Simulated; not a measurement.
Results of a calculation; reference values are marked as such.
All-electron atom: Np IV in [Rn] 5f4 (the NIST ground configuration). Code: a radial shooting solver on a logarithmic mesh with Libxc functionals. Model: Dirac Kohn-Sham, LDA (Slater exchange, Perdew-Wang correlation), spin-unpolarised, spherical densities, finite nucleus; open shells are shared between the two j in proportion to 2j + 1; Fermi nuclear charge, rms radius 5.7436 fm.

Unscreened Slater integrals over Kohn-Sham orbitals (cm^-1). Large and small components are both included.

integral          value
F0(5f7/2,5f7/2)  146300
F2(5f7/2,5f7/2)   72054
F4(5f7/2,5f7/2)   46667
F6(5f7/2,5f7/2)   34104
F0(5f7/2,5f5/2)  148070
F2(5f7/2,5f5/2)   72961
F4(5f7/2,5f5/2)   47276
G2(5f7/2,5f5/2)   72882
G4(5f7/2,5f5/2)   47235
G6(5f7/2,5f5/2)   34530
F0(5f7/2,6p3/2)  121010
F2(5f7/2,6p3/2)   55095
G2(5f7/2,6p3/2)   38274
G4(5f7/2,6p3/2)   28011
F0(5f7/2,6p1/2)  132010
G4(5f7/2,6p1/2)   35430
F0(5f5/2,5f5/2)  149910
F2(5f5/2,5f5/2)   73948
F4(5f5/2,5f5/2)   47950
F0(5f5/2,6p3/2)  121900
F2(5f5/2,6p3/2)   54789
G2(5f5/2,6p3/2)   37111
G4(5f5/2,6p3/2)   27303
F0(5f5/2,6p1/2)  133180
G2(5f5/2,6p1/2)   48545
F0(6p3/2,6p3/2)  109060
F2(6p3/2,6p3/2)   59856
F0(6p3/2,6p1/2)  115570
G2(6p3/2,6p1/2)   59666
F0(6p1/2,6p1/2)  124050

The calculation behind this took 0.15 s on one thread (processor not recorded).
